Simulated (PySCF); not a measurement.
## AtSe: energy against distance

Set-up: PySCF, scalar-relativistic core potentials, basis sets At def2-TZVPP with ECP60, Se def2-TZVPP. Energies in eV from At + Se in their ground configurations at the same level. State: ²Π (doublet), unpaired electrons π ↑.

All columns are r²SCAN. A positive dipole means At(−)Se(+).

| R (Å) | E (eV) | μ (D) | Mulliken charge on At (basis-dependent) | HOMO (eV) | LUMO (eV) | Mayer bond order | ⟨S²⟩ |
| --- | --- | --- | --- | --- | --- | --- | --- |
| 2.188 | -0.895 | -1.62 | 0.25 | -4.92 | -4.49 | 1.62 | 0.76 |
| 2.290 | -1.649 | -1.56 | 0.22 | -5.10 | -4.65 | 1.56 | 0.76 |
| 2.391 | -2.051 | -1.46 | 0.18 | -5.26 | -4.79 | 1.51 | 0.76 |
| 2.468 | -2.190 | -1.36 | 0.16 | -5.38 | -4.88 | 1.46 | 0.76 |
| 2.544 | -2.229 | -1.25 | 0.13 | -5.49 | -4.97 | 1.42 | 0.76 |
| 2.620 | -2.195 | -1.13 | 0.11 | -5.59 | -5.04 | 1.38 | 0.76 |
| 2.722 | -2.070 | -0.96 | 0.09 | -5.72 | -5.13 | 1.33 | 0.76 |
| 2.849 | -1.835 | -0.74 | 0.06 | -5.86 | -5.22 | 1.27 | 0.76 |
| 3.002 | -1.496 | -0.50 | 0.04 | -6.00 | -5.30 | 1.19 | 0.77 |
| 3.205 | -1.035 | -0.20 | 0.02 | -6.14 | -5.63 | 1.03 | 0.85 |

A fit through these points gives, at Re = 2.543 Å, μ = -1.25 D and dμ/dR = 1.54 D/Å; the reduced mass is 57.89 u.

How strong is the fundamental in the double-harmonic approximation, I = 42.26·(dμ/dR)²/μred km/mol?

I = 42.26·(1.54)²/57.89 = 1.73 km/mol at r²SCAN.

These are scalar-relativistic numbers at best; spin–orbit coupling would shift them, the dissociation energy most. The state is the lowest determinant that a PBE0 search found; another state may lie lower at other levels.
